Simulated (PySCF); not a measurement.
A GIAO shielding run with PySCF 2.14 (density fitting, non-relativistic, gas phase) on SMILES N#C[SiH2]O[SiH2]CC1CC1, C5H11NOSi2:

```
$ OMP_NUM_THREADS=1 python probes_run.py task.json out

{"job": {"kind": "nmr", "xc": "PBE0", "basis": "pcSseg-1"}, "charge": 0, "multiplicity": 1}
N      2.143983     1.458777     2.310654
C      2.271109     1.207908     1.200188
Si     2.491185     0.808529    -0.616506
O      1.709419    -0.560586    -0.946271
Si     0.711437    -1.845838    -0.839625
C     -1.074275    -1.253217    -0.555096
C     -1.192864    -0.240941     0.561945
C     -2.406067     0.636696     0.647024
C     -1.080023     1.221191     0.258957
H      3.911300     0.561882    -0.850709
H      1.877952     1.889172    -1.383260
H      0.873560    -2.509218    -2.132148
H      1.193947    -2.643904     0.286852
H     -1.481321    -0.815728    -1.469342
H     -1.701873    -2.117355    -0.323108
H     -0.769235    -0.571740     1.502984
H     -3.159651     0.535729    -0.120340
H     -2.808871     0.874282     1.619906
H     -0.572458     1.860320     0.965116
H     -0.942401     1.514720    -0.771164
```

Hardware: 1 thread of an Intel Xeon, shared host. The job also computes population analyses, field gradients, ring-centre shieldings.

(1) How large is the calculation?

(2) How long does it take, and how much memory does it need?

## Answers

(1) 84 electrons, 222 basis functions and 1192 auxiliary functions.

(2) 110 s of wall time, with 14 SCF cycles and 5 response iterations; peak memory 1.1 GiB. Times on a shared host scatter by some tens of per cent.
